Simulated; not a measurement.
The same path of C2H8OSi + H2 (14 atoms, charge 0, multiplicity 1) was run twice with different band settings. Lost on the way: Si1–C2, H7–H8. Made: Si1–H8, C2–H7.

Method: RKS B3LYP-D4/def2-SVP.

Relaxed end points:

```xyz
14
Properties=species:S:1:pos:R:3
Si 0.051 0.603 0.145
C 1.038 -0.969 0.437
O -0.434 0.736 -1.449
C -1.342 -0.116 -2.099
H 0.886 1.804 0.409
H -1.152 0.619 1.040
H 1.321 0.930 3.500
H 0.685 1.335 3.397
H 1.398 -1.016 1.478
H 1.916 -1.008 -0.229
H 0.429 -1.869 0.253
H -0.950 -1.147 -2.201
H -1.532 0.273 -3.112
H -2.313 -0.175 -1.569
```

```xyz
14
Properties=species:S:1:pos:R:3
Si -0.497 1.754 0.216
C 1.734 -1.410 1.062
O -0.312 0.601 -0.976
C -1.348 -0.224 -1.458
H 0.846 2.344 0.443
H -1.454 2.817 -0.220
H 1.506 -0.861 1.988
H -1.021 1.144 1.477
H 1.303 -2.420 1.125
H 2.825 -1.486 0.943
H 1.304 -0.876 0.203
H -0.936 -0.894 -2.229
H -2.166 0.365 -1.917
H -1.784 -0.852 -0.656
```

Common settings: spring 5.0 eV/Å²; optimiser quadratic models (default); start path through a guess of the saddle point; force threshold 0.05 eV/Å; iteration limit 60; end points relaxed.

| run | movable images | climbing image |
| --- | --- | --- |
| 1 | 7 | yes |
| 2 | 6 | no |

Task: What does each run give, and how far can it be trusted?

Result: Run 1: converged after 28 iterations, highest image 2.703 eV above the first end. Neighbouring images differ by up to 2.7 eV, so the band resolves the path poorly. A vibrational analysis at the climbing image gives one clearly imaginary mode, 1409i cm⁻¹: a first-order saddle point.
Run 2: converged after 25 iterations, highest image 1.209 eV above the first end. The profile has 2 maxima (images 1, 4) with wells between them (image 2): this band takes more than one step, which may be the mechanism or a detour left from its start path. Neighbouring images differ by up to 1.5 eV, so the band resolves the path poorly. No image climbed, so the highest image needn't sit at the top of the path. A band with more images between the same ends climbed to 2.70 eV, so this one has probably stepped over the top.
The orbitals stay closed-shell, which can raise the energy where a bond breaks towards radicals; this wasn't checked here.

Wall times: B3LYP-D4/def2-SVP relaxation (2 runs, 14 atoms), 36 to 42 s each; B3LYP-D4/def2-SVP vibrational analysis, 2.8 min; B3LYP-D4/def2-SVP path search (2 runs, 14 atoms), 6.6 to 8.6 min each. They ran on 2 threads of Arm Neoverse V1. Launch command: `dft run input.yaml --threads 2 --pin off --max-ram 3072MiB --backend cpu --events-out ev --progress --plain --runs-dir out`. This isn't a like-for-like benchmark. The hosts were shared, so the times are rough. The program was a development build.
